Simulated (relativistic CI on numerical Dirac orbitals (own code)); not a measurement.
## Es⁴⁺ (5f9) in a crystal field

Calculated by Dirac-Coulomb-Breit CI, KLI orbitals optimised for each configuration, model QED, valence Slater integrals scaled by 0.8, one configuration in a parametric crystal field (own radial code).

Field parameters in Wybourne normalisation. The field is a parameter set, without covalency.

S and J are read from ⟨S²⟩ = S(S + 1) and ⟨J²⟩ = J(J + 1) of each level; they are not fictitious spins.

D3d, B20 = 8180, B40 = -1190, B43 = -4400, B60 = 630, B63 = 1750, B66 = 770 cm⁻¹, the lowest 16 levels:

```csv
E (cm⁻¹),Degeneracy,Irrep,S,J
0.0,2,Γ5+Γ6,2.18,7.49
709,2,Γ4,2.18,7.49
1345,2,Γ4,2.16,7.47
1942,2,Γ5+Γ6,2.15,7.43
2470,2,Γ4,2.14,7.40
3034,2,Γ4,2.14,7.39
3396,2,Γ5+Γ6,2.14,7.40
3602,2,Γ4,2.15,7.40
8296,2,Γ4,1.86,4.92
8593,2,Γ4,1.84,4.93
8653,2,Γ5+Γ6,1.87,4.96
8838,2,Γ5+Γ6,1.87,4.99
9144,2,Γ4,1.87,4.84
9582,2,Γ4,2.00,5.53
9875,2,Γ4,2.31,6.41
10534,2,Γ4,2.23,6.10
```

Principal g values of the ground doublet: 0.00, 0.00, 19.00.

C2v, B20 = -740, B22 = 560, B40 = -2070, B42 = 1870, B44 = 980, B60 = -1460, B62 = 70, B64 = 510, B66 = 1840 cm⁻¹, the lowest 10 levels:

```
E (cm⁻¹)  Degeneracy     S     J
     0.0           2  2.16  7.49
    46.0           2  2.16  7.49
     271           2  2.17  7.49
     391           2  2.16  7.49
     544           2  2.16  7.49
     652           2  2.15  7.49
     750           2  2.15  7.49
     988           2  2.16  7.49
    7549           2  1.79  4.66
    7833           2  1.78  4.63
```

Principal g values of the ground doublet: 0.04, 0.50, 15.23.

The next free-ion level lies 7564 cm⁻¹ above the lowest; the field splits the ground level into components whose J stays near 15/2 as long as their spread is small against that gap.

Levels of this model without a field, named by their leading LS term (the scale mimics covalency, so terms lie below those of the real free ion): 6H°_15/2 0, 4F°_9/2 7564, 6F°_11/2 8047, 6H°_13/2 9612, 4D°_3/2 13648, 6F°_11/2 13894, 6H°_9/2 15347, 6F°_7/2 15918 cm⁻¹.
